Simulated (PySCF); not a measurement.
The PySCF input:
```python
from pyscf import gto, scf, dft

mol = gto.M(
    atom='''
C     2.560674   -0.007758   -0.238388
C     1.106354    0.249564   -0.581266
S     0.038049   -0.224781    0.829016
C    -1.553893    0.475589    0.276743
C    -2.192962   -0.315920   -0.848776
H     2.850209    0.567661    0.637580
H     3.196552    0.277998   -1.074003
H     2.716776   -1.061996   -0.022780
H     0.930353    1.308383   -0.777189
H     0.803100   -0.338536   -1.448012
H    -1.375110    1.512437   -0.011201
H    -2.182656    0.457998    1.166380
H    -2.314895   -1.355578   -0.554183
H    -1.582153   -0.278953   -1.748084
H    -3.171995    0.098226   -1.082633
''',
    basis='6-31g',
    charge=-1,
    spin=1,
    verbose=4,
)

mf = dft.ROKS(mol)
mf.xc = 'tpss'
mf.kernel()
```

Task: Predict the nuclear repulsion energy from TPSS/6-31G run with PySCF.

Result: 236.1552 Eh

Task: What total energy does TPSS/6-31G give?

Result: -556.4821 Eh

Task: What is the computed number of basis functions (TPSS/6-31G)?

Result: 69

Task: Give the Mulliken (on the basis functions themselves) charges in atom order at the level TPSS/6-31G.

Result: C1 -0.29, C2 -0.43, S3 -0.23, C4 -0.41, C5 -0.39, H6 0.07, H7 0.01, H8 0.05, H9 0.07, H10 0.09, H11 0.08, H12 0.09, H13 0.10, H14 0.12, H15 0.08

The extra electron isn't bound here: its level lies at +0.23 Eh, and only the small basis, which has no diffuse functions, holds it on the molecule. The total energy and charges thus depend on the basis and don't describe a stable anion.

These values belong to the state on which the SCF converged, which isn't shown to be the lowest.
